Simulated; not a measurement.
Results of a calculation; reference values are marked as such.
The mean radii <r> (bohr) of the occupied orbitals of an atom or ion are listed with their occupations. Code: a radial shooting solver on a logarithmic mesh with Libxc functionals. Model: scalar-relativistic Kohn-Sham, PBEsol, spin-polarised, spherical densities, point nucleus.

orbital  occ.      <r>
1s up       1  0.01503
1s down     1  0.01503
2s up       1  0.06323
2s down     1  0.06323
2p up       3  0.05801
2p down     3  0.05801
3s up       1   0.1631
3s down     1   0.1631
3p up       3   0.1660
3p down     3   0.1660
3d up       5   0.1506
3d down     5   0.1506
4s up       1   0.3566
4s down     1   0.3566
4p up       3   0.3817
4p down     3   0.3817
4d up       5   0.3988
4d down     5   0.3988
4f up       7   0.4070
4f down     7   0.4070
5s up       1   0.7677
5s down     1   0.7677
5p up       3   0.8687
5p down     3   0.8683
5d up       5    1.062
5d down     5    1.059
6s up       1    1.712
6s down     1    1.705
6p up       1    2.018

Name the element and its charge. Open shells, if any, are filled with parallel spins first.

Answer. Z = 86, radon, charge +5: Rn5+ in [Hg] 6p1. The 1s radius gives Z: for a bare nucleus <r> = (2 gamma + 1)/(2Z) with gamma = sqrt(1 - (Z/c)^2), 0.01487 bohr for Z = 86, and screening makes it slightly larger (0.01503 here). The occupations add up to 81, and the charge is Z minus that.

Run time: the run behind this took 0.42 s (wall time) on one thread (processor not recorded).
